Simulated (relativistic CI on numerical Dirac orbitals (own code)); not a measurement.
Slater and spin-orbit integrals, Ac LXVI

These numbers are calculated, not measured: Dirac-Coulomb-Breit CI, KLI orbitals optimised for each configuration, model QED (radiative potential, 1s self-energy scaled to tabulated hydrogen-like ionisation energies), unscaled Slater integrals (own radial code, finite nucleus).

Slater integrals F^k, G^k are unscaled and averaged over j, outside the closed core [Ne]; ζ comes from projecting the Hamiltonian with its Breit term on Σ l·s of the shell.

- 3s²3p⁶3d⁶: F^2(3d,3d) = 751950, F^4(3d,3d) = 485770, ζ(3d) = 545880 cm⁻¹; <r>(3d) = 0.1358, <r^2>(3d) = 0.02137 (bohr units).
- 3s²3p⁵3d⁷: ζ(3p) = 4.3412e+06, F^2(3d,3d) = 751170, F^4(3d,3d) = 485230, F^2(3p,3d) = 652330, G^1(3p,3d) = 693390, G^3(3p,3d) = 462290, ζ(3d) = 542610 cm⁻¹; <r>(3p) = 0.1501, <r^2>(3p) = 0.02625, <r>(3d) = 0.136, <r^2>(3d) = 0.02141 (bohr units).
- 3s²3p⁴3d⁸: F^2(3p,3p) = 643360, ζ(3p) = 4.3399e+06, F^2(3d,3d) = 750360, F^4(3d,3d) = 484680, F^2(3p,3d) = 651970, G^1(3p,3d) = 693430, G^3(3p,3d) = 462200, ζ(3d) = 539340 cm⁻¹; <r>(3p) = 0.1502, <r^2>(3p) = 0.02628, <r>(3d) = 0.1361, <r^2>(3d) = 0.02146 (bohr units).

Question: Give the Racah parameters of the d shell in 3s²3p⁶3d⁶.

Answer: B = F²/49 − 5F⁴/441 = 9838 cm⁻¹ and C = 35F⁴/441 = 38553 cm⁻¹.

Averages of the first 10 configurations, taken without configuration mixing, which lowers the lowest level and can move excited configurations by several eV; other configurations of the list can lie among them:

```json
{"Configuration": "3s²3p⁶3d⁶", "Parity": "even", "States": "210", "Average energy above the lowest level (eV)": "283.4"}
{"Configuration": "3s²3p⁵3d⁷", "Parity": "odd", "States": "720", "Average energy above the lowest level (eV)": "1095.2"}
{"Configuration": "3s²3p⁴3d⁸", "Parity": "even", "States": "675", "Average energy above the lowest level (eV)": "1917.5"}
{"Configuration": "3s3p⁶3d⁷", "Parity": "even", "States": "240", "Average energy above the lowest level (eV)": "1949.8"}
{"Configuration": "3p⁶3d⁸", "Parity": "even", "States": "45", "Average energy above the lowest level (eV)": "3630.3"}
{"Configuration": "3s3p⁵3d⁸", "Parity": "odd", "States": "540", "Average energy above the lowest level (eV)": "2759.4"}
{"Configuration": "3s²3p⁶3d⁵4s", "Parity": "even", "States": "504", "Average energy above the lowest level (eV)": "3107.3"}
{"Configuration": "3s²3p⁶3d⁵4p", "Parity": "odd", "States": "1512", "Average energy above the lowest level (eV)": "3434.0"}
{"Configuration": "3s²3p⁴3d⁷4s", "Parity": "even", "States": "3600", "Average energy above the lowest level (eV)": "4717.3"}
{"Configuration": "3s²3p⁶3d⁵4d", "Parity": "even", "States": "2520", "Average energy above the lowest level (eV)": "3749.6"}
```

Run time: the run behind this took 1.4 s of wall time on one thread (processor not recorded).
